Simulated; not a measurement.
Species: Se+. Configuration: [Ar] 3d10 4s2 4p1 4f2 (not the ground configuration).

Method: Dirac Kohn-Sham, PBE, spin-unpolarised, spherical densities, finite nucleus; open shells fill j = l - 1/2 first; Fermi nuclear charge, rms radius 4.14 fm; computed with a radial shooting solver on a logarithmic mesh with Libxc functionals.

Energy parts (eV):
total: -66077.238
kinetic: 67663.563
electron-nucleus: -158726.027
Hartree: 27354.625
exchange-correlation: -2369.399

Orbitals (lengths in bohr, moments of r in powers of bohr; <r^-3> diverges for s and p1/2; r(90%) holds 90 % of the orbital's charge):
orbital,occ.,eigenvalue (eV),<r^-3>,<r^2>,r(90%),<1/r>,small-component weight
1s1/2,2,-12528.40,-,0.002616,0.0788,34.56,1.52e-02
2s1/2,2,-1633.540,-,0.04521,0.303,7.685,2.98e-03
2p1/2,2,-1468.288,-,0.03486,0.276,7.651,2.97e-03
2p3/2,4,-1426.518,1178,0.03631,0.281,7.414,2.91e-03
3s1/2,2,-240.2016,-,0.3789,0.855,2.500,7.06e-04
3p1/2,2,-183.6589,-,0.3973,0.891,2.380,6.55e-04
3p3/2,4,-177.7773,167.3,0.4115,0.906,2.323,6.37e-04
3d3/2,4,-80.2931,20.52,0.4850,1.03,2.048,5.16e-04
3d5/2,6,-79.3924,19.88,0.4915,1.04,2.033,5.11e-04
4s1/2,2,-39.7341,-,3.065,2.41,0.8067,1.18e-04
4p1/2,1,-27.3072,-,4.037,2.79,0.6973,9.15e-05
4p3/2,0,-26.7247,16.70,4.154,2.83,0.6859,8.94e-05
4d3/2,0,-10.6096,1.111,9.780,4.46,0.4506,4.39e-05
4d5/2,0,-10.5619,1.084,9.859,4.48,0.4489,4.37e-05
5s1/2,0,-10.5461,-,18.62,5.85,0.3213,2.71e-05
5p1/2,0,-7.6933,-,26.44,6.96,0.2670,1.97e-05
5p3/2,0,-7.5941,2.851,27.00,7.03,0.2638,1.94e-05
4f5/2,2,-3.1651,0.01050,47.78,9.61,0.1786,6.89e-06
4f7/2,0,-3.1650,0.01049,47.78,9.61,0.1786,6.89e-06

The highest occupied level is 4f5/2 at -3.165 eV. The configuration is held as typed, so some empty levels lie below it. The electron density at the nucleus is 3.977e+04 e/bohr^3. The density falls to 0.001 e/bohr^3 at r = 5.25 bohr. Summed over all electrons, <r^2> = 114.1 bohr^2, which gives a Langevin (diamagnetic) susceptibility term of -90.4 x 10^-6 cm^3/mol.

Time and hardware: the calculation behind this took 0.18 s of wall time on one thread (processor not recorded).
